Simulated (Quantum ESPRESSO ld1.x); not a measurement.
Results of a calculation; reference values are marked as such.
Ra IV, 85 electrons, occupied as [Xe] 4f14 5d10 6s1 6p5 5f1 (not the ground configuration). Code: ld1.x of Quantum ESPRESSO 7.5. Model: scalar-relativistic Kohn-Sham, relativistic LDA (MacDonald-Vosko exchange, VWN5 correlation), spin-unpolarised, spherical densities, point nucleus. Some entries of the table are withheld. Estimate them.

orbital  occ.  eigenvalue (eV)  r(max) (bohr)  <r> (bohr)
1s          2          -103497         0.0088     0.01462
2s          2         -19058.6          0.052     0.06143
2p          6         -16085.1          0.044     0.05658
3s          2         -4750.03          0.146      0.1584
3p          6         -3913.68          0.148         (1)
3d         10         -3137.58          0.120      0.1465
4s          2         -1184.06          0.327      0.3449
4p          6              (2)          0.346      0.3697
4d         10         -616.995          0.352      0.3848
4f         14              (3)          0.307      0.3877
5s          2         -266.748          0.688      0.7325
5p          6              (4)          0.764         (5)
5d         10         -94.4279          0.882      0.9940
6s          1         -59.1792           1.51         (6)
6p          5         -39.7893           1.80       1.989
6d          0         -20.6982           2.48       2.800
7s          0         -20.1077           3.33       3.526
5f          1         -19.4320           1.35       1.857

Answer. 
(1) 3p <r> (bohr): 0.1616
(2) 4p eigenvalue (eV): -909.979
(3) 4f eigenvalue (eV): -298.889
(4) 5p eigenvalue (eV): -184.432
(5) 5p <r> (bohr): 0.8263
(6) 6s <r> (bohr): 1.644

The calculation behind this took 1.2 s (wall time) on one thread (processor not recorded).
